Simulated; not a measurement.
The numbers below are computed, except where a source is named.
All-electron atom: Fr10+ in [Xe] 4f14 5d8.5 6s0.5 (fractional occupations, a model configuration). Level of theory: Dirac Kohn-Sham, PBE, spin-unpolarised, spherical densities, point nucleus; open shells are shared between the two j in proportion to 2j + 1 (a radial shooting solver on a logarithmic mesh with Libxc functionals).

Normalised radial functions P(r) = r R(r) (large component), r in bohr:

```
   r/bohr * 5d5/2, o 6s1/2, + 6p1/2 (the largest magnitude, 1.14, reaches the edge; | marks zero, & curves that meet)
 0.001845                             & o
 0.002461                             *+ o
 0.003283                             *+ o
 0.004413                             *+ o
 0.005886                             *+ o
 0.007851                             * +o
  0.01047                             * o+
  0.01397                             *o +
  0.01878                            o|*  +
  0.02504                          o  | *  +
   0.0334                        o    |  *+
  0.04455                        o    |  + *
   0.0599                           o+|       *
  0.07989                         +   |  o      *
   0.1066                       +     |      o  *
   0.1421                         +   |    o*
   0.1895                         * o |  +
   0.2548                *   o        |        +
   0.3399               *       o     |     +
   0.4533                       +  *  |      o
   0.6046                +            |             o*
   0.8129                       +     |   o                      *
    1.084              o              |          +             *
    1.446     o                       |              *       +
    1.929            o                |    *             +
    2.572                       o     |*      +
    3.459                            o* +
    4.613                             &
```

5d5/2: eigenvalue -192.96 eV, 2 radial nodes at r = 0.171, 0.474 bohr, <r> = 0.987 bohr, 90 % of the charge inside 1.43 bohr. 6s1/2: eigenvalue -148.96 eV, 5 radial nodes at r = 0.0170, 0.0690, 0.177, 0.393, 0.863 bohr, <r> = 1.50 bohr, 90 % of the charge inside 2.08 bohr. 6p1/2 (empty): eigenvalue -131.23 eV, 4 radial nodes at r = 0.0574, 0.169, 0.396, 0.907 bohr, <r> = 1.61 bohr, 90 % of the charge inside 2.24 bohr.

Run time: the calculation behind this needed 0.18 s on one thread of AMD EPYC 7R43. The host was shared, so the time is rough.
